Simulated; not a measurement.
Reactions of C5H10 (`C=CCCC`).

Isolated molecules relaxed with PBE0-D4/def2-TZVP; ΔE leaves out vibrations. CCSD(T)/CBS is the MP2 limit (def2-TZVPP, def2-QZVPP) plus CCSD(T) − MP2 in def2-TZVPP, frozen cores. This one scheme is used for every species. Functionals use def2-TZVPP. For Ga outer-core shells are correlated without core-valence functions, which leaves a few kJ/mol of doubt a bond. Scalar relativity is left out up to krypton. Each species was taken in one conformer, which may not be the lowest.

```
                                          reaction  HF/CBS(def2) (kJ/mol)  B2PLYP (kJ/mol)  MP2/CBS(def2) (kJ/mol)  r2SCAN-D4 (kJ/mol)
   `C=CCCC` + `OC(F)(F)F` → `C=CCOC(F)(F)F` + `CC`                     35               38                      49                  37
`C=CCCC` + `[F][GaH2]` → `[CH3][GaH][F]` + `C=CCC`                    -34              -43                     -47                 -42
                             `C=CCCC` → `C=CC(C)C`                      4               -1                      -6                  -4
                   `C=CCCC` + H₂S → `C=CCCS` + CH₄                     16                5                      -1                   0
     `C=CCCC` + `OB(Cl)Cl` → `CCOB(Cl)Cl` + `C=CC`                     28               31                      40                  31
               `C=CCCC` + CH₃NH₂ → `CCCNC` + `C=C`                     35               34                      36                  34
                              `C=CCCC` → `C1CCCC1`                    -44              -53                     -70                 -63
                     `C=CCCC` + H₂ → `C=CC` + `CC`                    -83              -68                     -54                 -62
                     `C=CCCC` + H₂ → `C=CCC` + CH₄                    -85              -74                     -64                 -69
           `C=CCCC` + `CC#CC` → `C=CCC#CC` + `CCC`                      5                5                       6                   7
```

Question: Give the CCSD(T)/CBS values in the same order. (Best estimate.)

Answer: Computed: 42, -44, -4, 3, 36, 33, -61, -58, -67, 6 kJ/mol.

Largest T1 diagnostic: 0.014, for `[F][GaH2]`.

Wall times of runs on species here (2 to 16 atoms): PBE0-D4/def2-TZVPP single point (22 runs), 0.05 to 39 s each on 2 to 4 threads, plus one NVIDIA H100 GPU for one of the runs; CCSD(T)/def2-QZVPP single point (7 runs), 0.15 s to 4.8 min each on 2 threads, plus one NVIDIA H100 GPU for 3 of the runs; CCSD(T)/def2-TZVPP single point (22 runs), 0.1 s to 19 min each on 2 to 4 threads, plus one NVIDIA H100 GPU for 4 of the runs; PBE0-D4/def2-TZVP vibrational analysis (16 runs), 0.15 s to 3.6 min each on 2 to 4 threads. They ran on various AMD EPYC, Arm Neoverse and Intel Xeon processors (where recorded). Some hosts and some GPUs were shared, so the times are rough. The program was a development build.
